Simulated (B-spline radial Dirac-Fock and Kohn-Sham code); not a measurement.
**Auger decay of the N7 hole in Ac³⁺**

System: the Ac³⁺ ion, configuration [Xe] 4f14 5d10 6s2 6p6, inside a Watson sphere of charge -3 and radius 2 Å (a model of the Madelung potential; inside it an electron's potential energy is raised by 21.6 eV).

Model: independent-particle radiative and Coulomb Auger rates from relativistic LDA hole-state orbitals, with Dirac-Fock energies. Program: a radial B-spline solver. Kinetic energies are configuration averages from the vacuum level; the two-hole energies are estimated from single-hole states.

| transition | kinetic energy (eV) | width (meV) | share (%) |
| --- | --- | --- | --- |
| N7-O3O4 | 19.59 | 10.7 | 9.0 |
| N7-O3O5 | 27.16 | 37.9 | 32.0 |
| N7-O3P1 | 68.51 | 5.46 | 4.6 |
| N7-O3P2 | 88.70 | 1.97 | 1.7 |
| N7-O3P3 | 97.26 | 6.87 | 5.8 |
| N7-O4O5 | 118.1 | 17.7 | 14.9 |
| N7-O5O5 | 124.7 | 16.9 | 14.3 |
| N7-O5P2 | 186.6 | 1.73 | 1.5 |
| N7-O4P3 | 188.7 | 3.75 | 3.2 |
| N7-O5P3 | 195.1 | 8.30 | 7.0 |

The listed channels hold 94 % of the non-radiative rate. Summed by principal shells, of 0.118 eV in all: NOO 71.6 %, NOP 27.7 %, NPP 0.7 %.

Values without a named source are computed, but for edge energies of neutral atoms, which are taken from tables.
